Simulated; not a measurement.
Reactions of CH7BrSi2 (`[SiH3]C[SiH2]Br`).

Computed with an electronic-structure code on PBE0-D4/def2-TZVP structures; ΔE is electronic, products minus reactants. CCSD(T)/CBS is the MP2 limit (def2-TZVPP, def2-QZVPP) plus CCSD(T) − MP2 in def2-TZVPP, frozen cores. This one scheme is used for every species, atoms too. Functionals use def2-TZVPP. No spin–orbit coupling; open shells (•) take unrestricted orbitals. Spin–orbit coupling would lower the free atoms: a little for C, Si; clearly for Br. def2 core potentials past Kr. Bonds to Br, I, Se are less sure, by a few kJ/mol each and by 10 to 20 or more in all where they break to atoms, as the def2 sets lack core-valence functions. Scalar relativity is left out up to krypton. Each species was taken in one conformer, which may not be the lowest.

```json
{"reaction": "`[SiH3]C[SiH2]Br` + `CI` → `[SiH3]C[SiH2]I` + `CBr`", "HF/CBS(def2) (kJ/mol)": "20", "ωB97X-V (kJ/mol)": "18", "CCSD/CBS(def2) (kJ/mol)": "22"}
{"reaction": "`[SiH3]C[SiH2]Br` → Br• + C• + 7 H• + 2 Si•", "HF/CBS(def2) (kJ/mol)": "2717", "ωB97X-V (kJ/mol)": "3549", "CCSD/CBS(def2) (kJ/mol)": "3506"}
{"reaction": "`[SiH3]C[SiH2]Br` + H₂Se → `[SiH3]C[SiH2][SeH]` + HBr", "HF/CBS(def2) (kJ/mol)": "47", "ωB97X-V (kJ/mol)": "36", "CCSD/CBS(def2) (kJ/mol)": "36"}
{"reaction": "`[SiH3]C[SiH2]Br` → `[CH2]` (triplet) + `[SiH3][SiH2]Br`", "HF/CBS(def2) (kJ/mol)": "339", "ωB97X-V (kJ/mol)": "493", "CCSD/CBS(def2) (kJ/mol)": "475"}
{"reaction": "`[SiH3]C[SiH2]Br` + HBr → `BrC[SiH2]Br` + SiH₄", "HF/CBS(def2) (kJ/mol)": "59", "ωB97X-V (kJ/mol)": "63", "CCSD/CBS(def2) (kJ/mol)": "64"}
{"reaction": "`[SiH3]C[SiH2]Br` + `OCS` → `OCSC[SiH3]` + `[SiH3]Br`", "HF/CBS(def2) (kJ/mol)": "51", "ωB97X-V (kJ/mol)": "45", "CCSD/CBS(def2) (kJ/mol)": "49"}
{"reaction": "`[SiH3]C[SiH2]Br` + H₂O → `OC[SiH2]Br` + SiH₄", "HF/CBS(def2) (kJ/mol)": "104", "ωB97X-V (kJ/mol)": "108", "CCSD/CBS(def2) (kJ/mol)": "121"}
{"reaction": "`[SiH3]C[SiH2]Br` → `C[SiH2]Br` + `[SiH2]`", "HF/CBS(def2) (kJ/mol)": "216", "ωB97X-V (kJ/mol)": "248", "CCSD/CBS(def2) (kJ/mol)": "234"}
{"reaction": "`[SiH3]C[SiH2]Br` + `C=N` → `C=N[SiH2]Br` + `C[SiH3]`", "HF/CBS(def2) (kJ/mol)": "-42", "ωB97X-V (kJ/mol)": "-29", "CCSD/CBS(def2) (kJ/mol)": "-29"}
{"reaction": "`[SiH3]C[SiH2]Br` → Br• + `[SiH2]C[SiH3]`•", "HF/CBS(def2) (kJ/mol)": "310", "ωB97X-V (kJ/mol)": "422", "CCSD/CBS(def2) (kJ/mol)": "423"}
```

Task: Give the CCSD(T)/CBS values in the same order. (An estimate is asked.)

Result: The calculation gave: 22, 3540, 34, 486, 64, 47, 121, 239, -28, 432 kJ/mol.

Largest T1 diagnostic: 0.014, for `[SiH2]`.

Wall times of runs on species here (2 to 13 atoms): PBE0-D4/def2-TZVPP single point (22 runs), 0.2 to 4.1 s each; wB97X-V/def2-TZVPP single point (22 runs), 0.5 to 11 s each; CCSD(T)/def2-QZVPP single point (9 runs), 1.4 to 89 s each; CCSD(T)/def2-TZVPP single point (22 runs), 0.3 s to 4.3 min each; PBE0-D4/def2-TZVP vibrational analysis (19 runs), 0.8 s to 2.9 min each; MP2/def2-QZVPP single point (12 runs), 7.5 to 35 s each. They ran on 2 to 4 threads of various AMD EPYC, Arm Neoverse and Intel Xeon processors (where recorded). Some hosts were shared, so the times are rough. The program was a development build.
